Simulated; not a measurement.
Gas-phase electronic energies from the program, PBE0-D4/def2-TZVP geometries. CBS: MP2 limit from def2 TZ/QZ plus the TZ coupled-cluster correction, frozen cores. This one scheme is used for every species. Functionals use def2-TZVPP. B3LYP here is the variant with VWN-RPA as its local correlation; programs differ in this. def2 core potentials past Kr. For I outer-core shells are correlated without core-valence functions, which leaves a few kJ/mol of doubt a bond. One conformer a species, not always the lowest.

Consider the formal exchange of groups at the Si–C bond: `[SiH3]C[SiH2]I` + `C=C` → `C=C[SiH2]I` + `C[SiH3]`.

Q: Is it downhill or uphill in electronic energy at CCSD(T)/CBS, and by how much? (Estimate.)

A: The calculation gave: Uphill: ΔE = +0.05 eV.

Q: What do these levels give: B3LYP-D4, B2PLYP, PBE, r2SCAN, CCSD/def2-TZVPP, MP2/def2-QZVPP? (Best estimate.)

A: The calculation gave: B3LYP-D4 0.01, B2PLYP 0.00, PBE 0.00, r2SCAN 0.01, CCSD/def2-TZVPP 0.04, MP2/def2-QZVPP 0.04 eV.

Largest T1 diagnostic among the species: 0.011.

In def2-TZVPP, CCSD(T) changes the Hartree–Fock value by +0.05 eV (the triples alone add +0.00 eV) and MP2 changes it by +0.04 eV.

Wall-clock times of runs on species here (6 to 11 atoms): PBE0-D4/def2-TZVPP single point (4 runs), 0.5 to 4.1 s each; CCSD(T)/def2-TZVPP single point (4 runs), 2.7 s to 4.3 min each. They ran on 2 to 4 threads of various AMD EPYC and Arm Neoverse processors. The hosts were shared, so the times are rough. The program was a development build.
